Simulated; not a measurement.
A nudged elastic band was laid between two geometries of BH5N2 + H2S (11 atoms, charge 0, multiplicity 1).

Theory: RKS PBE-D4/6-31G* in the program.

```json
{
  "movable images": "5",
  "climbing image": "yes",
  "spring": "5.0 eV/Å²",
  "optimiser": "quadratic models (default)",
  "start path": "through a guess of the saddle point",
  "force threshold": "0.05 eV/Å",
  "iteration limit": "60",
  "end points": "relaxed"
}
```

Initial state:

```xyz
11
Properties=species:S:1:pos:R:3
B -0.088 -0.545 -0.307
H -0.103 -1.570 0.329
N 1.153 0.109 -0.529
H 2.034 -0.302 -0.237
H 1.268 0.946 -1.097
N -1.331 0.008 -0.749
H -2.191 -0.527 -0.677
H -1.395 0.769 -1.424
S -0.592 2.761 1.305
H -1.281 1.716 0.748
H 0.563 2.046 1.219
```

Final state:

```xyz
11
Properties=species:S:1:pos:R:3
B -0.123 0.829 -0.685
H -0.012 -0.618 2.818
N 1.189 0.431 -1.060
H 1.381 -0.330 -1.705
H 2.022 0.837 -0.645
N -1.291 0.096 -1.041
H -1.249 -0.772 -1.571
H -2.220 0.502 -1.009
S -0.253 2.404 0.307
H -1.450 2.121 0.885
H 0.043 -0.089 2.287
```

(1) Which bonds break or form, and what moves?

(2) Give the energies along the band, and the barrier.

(3) What is the geometry of the highest image?

Answers

(1) Bonds broken: B1–H2, S9–H11. Bonds formed: B1–S9, H2–H11. BH5N2 + H2S becomes BH5N2S + H2.

(2) It converged. The highest image is number 3 of 0 to 6, 173.3 kJ/mol above the first end and 195.3 kJ/mol above the last; the last end lies 22.1 kJ/mol below the first. A structure lower than the last end lies on the path between it and the top, so the climb from that side starts below the end, which may itself be a saddle point or a shallow side well. Neighbouring images differ by up to 2.0 eV, so the band resolves the path poorly. A vibrational analysis at the climbing image gives one clearly imaginary mode, 807i cm⁻¹: a first-order saddle point. The orbitals stay closed-shell, which can raise the energy where a bond breaks towards radicals; this wasn't checked here.

```csv
image,path coordinate (Å),energy (kJ/mol),B1–H2 (Å),S9–H11 (Å),B1–S9 (Å)
0,0.00,0.0,1.21,1.36,3.71
1,1.21,8.1,1.21,1.36,3.57
2,2.43,70.9,1.22,1.37,3.03
3,3.64,173.3,1.37,1.72,2.27
4,6.68,-22.1,4.02,3.53,1.87
5,9.73,-23.1,4.11,4.90,1.87
6,12.77,-22.1,3.79,3.20,1.87
```

(3) 
```xyz
11
Properties=species:S:1:pos:R:3
B -0.027 0.238 -0.092
H -0.144 -0.418 1.104
N 1.334 0.249 -0.589
H 1.548 -0.455 -1.296
H 1.764 1.145 -0.807
N -1.189 -0.211 -0.816
H -2.069 -0.402 -0.338
H -1.342 0.181 -1.745
S -0.136 2.235 0.981
H -1.487 2.296 0.844
H -0.216 0.554 1.335
```

Time of the run: 2.8 min on 1 thread of Intel(R) Xeon(R) 6975P-C (Granite Rapids) (shared host), peak memory 0.13 GiB.
